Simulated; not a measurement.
Rg I, configuration [Rn] 5f14 6d10 7s1 (a chosen configuration; the ground configuration is not known). Method: scalar-relativistic Kohn-Sham, PBE, spin-unpolarised, spherical densities, finite nucleus; Fermi nuclear charge, rms radius 6.05 fm (estimated from 0.836 A^(1/3) + 0.57 fm); computed with a radial shooting solver on a logarithmic mesh with Libxc functionals.

Local quantities along the radius. ELF = 1/(1 + alpha^2) is the electron localisation function; alpha = (tau - tau_W)/tau_unif compares the Pauli kinetic energy density with that of the uniform gas; -r V(r) is the screened charge that the Kohn-Sham potential presents (atomic units); 4 pi r^2 rho is in e/bohr; r v_xc is r times the local exchange-correlation potential (hartree bohr). tau is taken from the large components.

r (bohr)	ELF	alpha	-r V(r)	4 pi r^2 rho	r v_xc
0.0007229	1.000	0.01399	110.4	46.39	-0.1880
0.0008416	1.000	0.01567	110.3	54.29	-0.1999
0.0009876	1.000	0.01783	110.2	63.67	-0.2140
0.00115	1.000	0.02037	110.0	73.62	-0.2290
0.001349	0.999	0.02372	109.8	85.15	-0.2465
0.001571	0.999	0.02780	109.6	96.98	-0.2649
0.001843	0.999	0.03337	109.4	110.1	-0.2859
0.002146	0.998	0.04040	109.1	123.0	-0.3072
0.002518	0.997	0.05043	108.8	136.4	-0.3308
0.002932	0.996	0.06366	108.4	148.4	-0.3541
0.00344	0.993	0.08352	108.0	159.5	-0.3788
0.004005	0.988	0.1111	107.5	167.7	-0.4020
0.0047	0.977	0.1547	106.9	173.2	-0.4252
0.005471	0.954	0.2183	106.3	174.7	-0.4454
0.006421	0.906	0.3227	105.5	172.2	-0.4640
0.007475	0.815	0.4758	104.7	166.5	-0.4788
0.008772	0.663	0.7130	103.7	158.3	-0.4916
0.01021	0.498	1.004	102.7	150.8	-0.5018
0.01198	0.373	1.296	101.4	146.2	-0.5125
0.01395	0.334	1.413	100.1	148.2	-0.5306
0.01637	0.378	1.282	98.55	158.9	-0.5738
0.01906	0.491	1.019	96.91	177.1	-0.6401
0.02237	0.631	0.7652	94.97	200.9	-0.7205
0.02604	0.724	0.6175	92.91	221.1	-0.7909
0.03056	0.755	0.5697	90.51	231.9	-0.8477
0.03557	0.713	0.6340	87.99	227.5	-0.8790
0.04174	0.581	0.8485	85.08	209.8	-0.8875
0.0486	0.421	1.173	82.06	191.0	-0.8829
0.05703	0.348	1.370	78.62	183.4	-0.8996
0.06639	0.422	1.169	75.13	194.7	-0.9856
0.07791	0.588	0.8371	71.22	218.0	-1.119
0.0907	0.688	0.6737	67.26	231.0	-1.216
0.1064	0.663	0.7126	62.87	218.2	-1.250
0.1239	0.505	0.9904	58.51	186.5	-1.218
0.1454	0.345	1.378	53.77	159.5	-1.177
0.1693	0.395	1.239	49.24	159.4	-1.261
0.1986	0.595	0.8243	44.47	175.6	-1.434
0.2313	0.701	0.6531	39.97	176.3	-1.531
0.2714	0.650	0.7338	35.36	145.2	-1.498
0.3159	0.440	1.127	31.15	103.0	-1.363
0.3708	0.290	1.566	26.90	75.55	-1.245
0.4316	0.426	1.162	23.16	71.93	-1.358
0.5065	0.625	0.7747	19.41	74.27	-1.500
0.5897	0.641	0.7489	16.08	67.74	-1.535
0.692	0.545	0.9132	12.94	52.69	-1.472
0.8056	0.453	1.100	10.37	38.71	-1.385
0.9453	0.445	1.117	8.099	28.54	-1.329
1.101	0.506	0.9880	6.319	22.09	-1.306
1.291	0.553	0.8985	4.780	16.69	-1.272
1.503	0.542	0.9186	3.608	12.25	-1.217
1.764	0.494	1.013	2.655	8.411	-1.143
2.054	0.438	1.132	1.984	5.623	-1.064
2.41	0.375	1.292	1.474	3.473	-0.9689
2.806	0.300	1.528	1.122	2.039	-0.8602
3.293	0.204	1.976	0.8440	1.048	-0.7267
3.834	0.115	2.776	0.6548	0.4949	-0.6061
4.499	0.048	4.453	0.5316	0.1947	-0.5150
5.237	0.016	7.900	0.4462	0.06847	-0.4412
6.146	0.004	16.86	0.3411	0.01860	-0.3399
7.155	0.001	41.03	0.2325	0.004295	-0.2323
8.396	0.000	127.8	0.1368	0.0006982	-0.1367

On this mesh the ELF has minima near r = 0.014, 0.057, 0.15, 0.37, 0.95 bohr, which separate the shells, and maxima near 0.031 (0.75), 0.091 (0.69), 0.23 (0.70), 0.59 (0.64), 1.3 (0.55).

Self-consistent cycle (total energy in hartree, residual of the potential): 1: -45780.51296, 2e+01; 2: -45785.18396, 1e+01; 3: -45782.32460, 2e+00; 4: -45781.13988, 2e-01; 5: -45781.14639, 1e-02; 6: -45781.14735, 5e-03; 7: -45781.14922, 9e-04; 8: -45781.14929, 7e-04; 9: -45781.14928, 5e-04; 10: -45781.14928, 2e-04; 11: -45781.14928, 5e-06; 12: -45781.14928, 9e-08; 13: -45781.14928, 3e-08; 14: -45781.14928, 1e-09.

The calculation behind this took 0.26 s of wall time on one thread (processor not recorded).
